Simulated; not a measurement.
`[SiH3][Se][GaH2]` + `C=C[O][AlH2]` → `[AlH2][Se][SiH3]` + `C=C[O][GaH2]` at 400 K and 1 bar (redistribution).

Gas-phase electronic energies from the program, PBE0-D4/def2-TZVP geometries. CCSD(T)/CBS adds triple-zeta CCSD(T) − MP2 to the extrapolated MP2 energy (def2 sets, frozen cores). For Ga, Se outer-core shells are correlated without core-valence functions, which leaves a few kJ/mol of doubt a bond. Scalar relativity is left out up to krypton. Each species was taken in one conformer, which may not be the lowest.

```tsv
species	CCSD(T)/CBS energy (Eh)	H − E (kJ/mol)	S (J/(mol·K))
`[SiH3][Se][GaH2]`	-4616.77283	135.6	386.1
`C=C[O][AlH2]`	-396.30521	185.8	344.9
`[AlH2][Se][SiH3]`	-2934.85173	135.4	375.6
`C=C[O][GaH2]`	-2078.20537	185.4	351.3
```

H − E and S are ideal-gas, rigid-rotor, harmonic terms from PBE0-D4/def2-TZVP, for one conformer and one mirror image of each species. 1 Eh = 2625.50 kJ/mol, R = 8.31446 J/(mol·K).

Question: By hand: ΔE, ΔH, ΔS and ΔG.

Answer: ΔE = (-2934.85173) + (-2078.20537) − (-4616.77283) − (-396.30521) = 0.02094 Eh = 55.0 kJ/mol. Δ(H − E) = 135.4 + 185.4 − 135.6 − 185.8 = -0.6, so ΔH = 54.4 kJ/mol. ΔS = 375.6 + 351.3 − 386.1 − 344.9 = -4.1 J/(mol·K). ΔG = 54.4 − 400 × (-4.1)/1000 = 56.0 kJ/mol.

Question: By hand: the equilibrium constant, and the temperature at which ΔG would vanish if ΔH and ΔS stayed fixed.

Answer: log₁₀ K = −ΔG/(RT ln 10) = -7.3. ΔH and −TΔS have one sign here, so there is no such temperature. One of them is within its doubt of zero, so this could turn.

The number of gas molecules stays the same, so ΔS is small and ΔH decides. A doubt of 5 kJ/mol in ΔE shifts log₁₀ K by 0.7 here. Other conformers and mirror images would add mixing entropy, several J/(mol·K) or more a flexible species. These are equilibria of isolated gas molecules and say nothing of rates. Largest T1 diagnostic: 0.015 (customary marks: 0.02 for closed shells, 0.045 for open ones).

Wall-clock times of runs on species here (8 to 9 atoms): PBE0-D4/def2-TZVP relaxation (4 runs), 37 to 85 s each; PBE0-D4/def2-TZVP vibrational analysis (4 runs), 1.8 to 2.5 min each. They ran on 2 to 4 threads of various Arm Neoverse and Intel Xeon processors. The hosts were shared, so the times are rough. The program was a development build.
